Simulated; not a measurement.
`O=C1C[SiH]1[SiH3]` + H₂O → `O=C1C[SiH]1O` + SiH₄ at 500 K and 1 bar (formal hydrolysis of the Si–Si bond).

Program: an electronic-structure code. Geometries: PBE0-D4/def2-TZVP. ΔE: electronic, gas phase. CCSD(T)/CBS is the MP2 limit (def2-TZVPP, def2-QZVPP) plus CCSD(T) − MP2 in def2-TZVPP, frozen cores. This one scheme is used for every species. Each species was taken in one conformer, which may not be the lowest.

```
            species  CCSD(T)/CBS energy (Eh)  H − E (kJ/mol)  S (J/(mol·K))
`O=C1C[SiH]1[SiH3]`               -732.96220           227.6          440.3
                H₂O                -76.37941            73.2          206.3
     `O=C1C[SiH]1O`               -517.90637           190.9          383.6
               SiH₄               -291.46306           102.4          230.9
```

H − E and S are ideal-gas, rigid-rotor, harmonic terms from PBE0-D4/def2-TZVP, for one conformer and one mirror image of each species. 1 Eh = 2625.50 kJ/mol, R = 8.31446 J/(mol·K).

**Question.** By hand: ΔE, ΔH, ΔS and ΔG.

**Answer.** ΔE = (-517.90637) + (-291.46306) − (-732.96220) − (-76.37941) = -0.02782 Eh = -73.0 kJ/mol. Δ(H − E) = 190.9 + 102.4 − 227.6 − 73.2 = -7.5, so ΔH = -80.5 kJ/mol. ΔS = 383.6 + 230.9 − 440.3 − 206.3 = -32.1 J/(mol·K). ΔG = -80.5 − 500 × (-32.1)/1000 = -64.5 kJ/mol.

**Question.** By hand: the equilibrium constant, and the temperature at which ΔG would vanish if ΔH and ΔS stayed fixed.

**Answer.** log₁₀ K = −ΔG/(RT ln 10) = 6.7. ΔG = 0 at ΔH/ΔS = 2508 K, far beyond where these terms or the molecules hold.

ΔH outweighs TΔS. A doubt of 5 kJ/mol in ΔE shifts log₁₀ K by 0.5 here. Other conformers and mirror images would add mixing entropy, several J/(mol·K) or more a flexible species. Modes under 60 cm⁻¹, often nearly free rotors, make the harmonic entropy too high. These are equilibria of isolated gas molecules and say nothing of rates. Largest T1 diagnostic: 0.017 (customary marks: 0.02 for closed shells, 0.045 for open ones).

Wall times of runs on species here (3 to 11 atoms): PBE0-D4/def2-TZVPP single point (4 runs), 0.2 to 3.8 s each; MP2/def2-QZVPP single point (2 runs), 25 to 28 s each; PBE0-D4/def2-TZVP relaxation (4 runs), 0.8 to 78 s each; PBE0-D4/def2-TZVP vibrational analysis (4 runs), 0.8 s to 2.9 min each. They ran on 2 to 4 threads of Arm Neoverse V1 or Arm Neoverse V2 (where recorded). Some hosts were shared with other jobs. The program was a development build.
